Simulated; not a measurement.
Born–Oppenheimer molecular dynamics of C3H10FNSi (16 atoms, charge 0, multiplicity 1). It starts from a relaxed structure.

Level of theory: RKS B3LYP-D4/STO-3G.

| Item | Value |
| --- | --- |
| ensemble | NVE (velocity Verlet) |
| time step | 0.5 fs |
| steps asked | 166 |
| starting velocities drawn for | 100 K |
| masses | H 3.016 u |
| seed | 48289 |

First frame:

```xyz
16
Properties=species:S:1:pos:R:3
C 0.878 0.717 1.774
N 1.088 0.356 0.314
C -0.092 -0.481 -0.202
C 0.361 -1.058 -1.598
F -0.355 -1.572 0.671
Si -1.636 0.656 -0.415
H 1.821 1.133 2.167
H 0.577 -0.146 2.402
H 0.096 1.492 1.850
H 1.907 -0.322 0.328
H -0.441 -1.667 -2.042
H 1.254 -1.692 -1.477
H 0.606 -0.234 -2.285
H -2.643 -0.078 -1.146
H -1.267 1.833 -1.164
H -2.176 1.040 0.867
```

Problem. What does the run give?

Solution. The run went to its last step.

```json
{
 "steps done": "166",
 "time covered": "83 fs",
 "mean temperature over the second half": "45 K",
 "spread of the potential energy over the second half": "0.8 meV per atom",
 "mean potential energy of the second half above the start": "6.2 meV per atom"
}
```

The conserved energy stayed within 0.024 meV per atom of its start (net change 0.0091 meV per atom), so the integration is sound. The temperature averaged 0.45 of the 100 K drawn at the start: a run that starts near a minimum puts about half its kinetic energy into the potential. A run of 0.083 ps of so small a system gives no equilibrium averages. Limits of this set-up: minimal basis.

Problem. What happens to the structure?

Solution. The same pairs are bonded in the first frame and the last. Pairs count as bonded within 1.25 times the sum of covalent radii (0.12 Å more for H–H). Another seed would give other details.

Problem. How do temperature and energy run in time?

Solution. 
```csv
time (fs),T (K),potential energy less start (eV),conserved less start (meV/atom)
0.0,100,0.000,0.00
6.5,44,0.102,0.02
13.0,47,0.096,0.02
19.5,50,0.091,0.02
26.0,55,0.082,0.02
32.5,44,0.101,0.02
39.0,56,0.080,0.01
45.5,41,0.107,0.01
52.0,48,0.095,0.01
58.5,48,0.095,0.02
65.0,41,0.106,0.02
71.5,39,0.112,0.02
78.0,48,0.094,0.01
```

The run took 6.6 min on 1 thread of Arm Neoverse V2, on a shared host, peak memory 0.1 GiB.
